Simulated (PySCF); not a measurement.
A GIAO shielding run with PySCF (density fitting, non-relativistic, gas phase) on `C=CCC(C)([O-])CC=C`, [C8H13O]-:

```
{"job": {"kind": "nmr", "xc": "PBE0", "basis": "pcSseg-1"}, "charge": -1, "multiplicity": 1}
C     -2.382634     1.463408    -0.849724
C     -2.147670     0.192330    -0.546050
C     -1.314160    -0.293660     0.564512
C     -0.096126    -1.217508     0.039809
C      0.782812    -1.474224     1.310947
O     -0.485148    -2.289562    -0.564612
C      0.798680    -0.277091    -0.943057
C      1.281376     0.984539    -0.372849
C      2.513636     1.211107     0.079939
H     -1.996604     2.274155    -0.249000
H     -2.966638     1.755377    -1.710516
H     -2.550343    -0.594551    -1.172528
H     -0.930142     0.531040     1.169388
H     -1.900663    -0.964587     1.197989
H      0.211682    -2.064952     2.026384
H      1.661572    -2.047325     1.020713
H      1.101239    -0.545339     1.781894
H      0.150035    -0.092838    -1.800357
H      1.629370    -0.912937    -1.255781
H      0.545160     1.776569    -0.287936
H      3.284659     0.458745     0.020830
H      2.799499     2.146689     0.539159
```

Hardware: 1 thread of an x86-64 server CPU, shared host. The job also computes population analyses, field gradients.

Question: How large is the calculation?

Answer: 70 electrons, 218 basis functions and 1123 auxiliary functions.

Question: How long does it take?

Answer: 51 s of wall time, with 17 SCF cycles and 5 response iterations. Times on a shared host scatter by some tens of per cent.
